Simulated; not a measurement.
Nb II, 40 electrons, occupied as [Kr] 4d4 (the NIST ground configuration). Calculated with a radial shooting solver on a logarithmic mesh with Libxc functionals: non-relativistic Kohn-Sham, TASK exchange with Perdew-Wang LDA correlation, spin-unpolarised, spherical densities, point nucleus; meta-GGA in the generalised Kohn-Sham scheme; relativity is left out, which matters for an element this heavy.

Normalised radial functions P(r) = r R(r), r in bohr:

```
   r/bohr * 3s, o 3d, + 4d (the largest magnitude, 1.68, reaches the edge; | marks zero, & curves that meet)
 0.003048                             &  *
 0.004131                             &   *
 0.005599                             &    *
 0.007588                             &     *
  0.01028                             &      *
  0.01394                             &       *
  0.01889                             &        *
   0.0256                             &       *
  0.03469                             +o   *
  0.04702                             +&
  0.06372                       *     |+ o
  0.08636                *            |+   o
    0.117              *              | +      o
   0.1586                    *        |   +          o
    0.215                             |   *+              o
   0.2914                             |     +             *   o
   0.3949                             |   +                   o  *
   0.5351                             +                  o  *
   0.7253                        +    |           &
   0.9829                    +        |   *o
    1.332                 +           |*o
    1.805                  +          &
    2.447                    +        &
    3.316                        +    &
    4.494                           + &
    6.091                            +&
    8.255                             &
    11.19                             &
    15.16                             &
```

3s: eigenvalue -435.07 eV, 2 radial nodes at r = 0.0484, 0.198 bohr, <r> = 0.455 bohr, 90 % of the charge inside 0.672 bohr. 3d: eigenvalue -209.33 eV, 0 radial nodes, <r> = 0.432 bohr, 90 % of the charge inside 0.691 bohr. 4d: eigenvalue -8.567 eV, 1 radial node at r = 0.551 bohr, <r> = 1.96 bohr, 90 % of the charge inside 3.16 bohr.

The calculation behind this needed 0.13 s on one thread (processor not recorded).
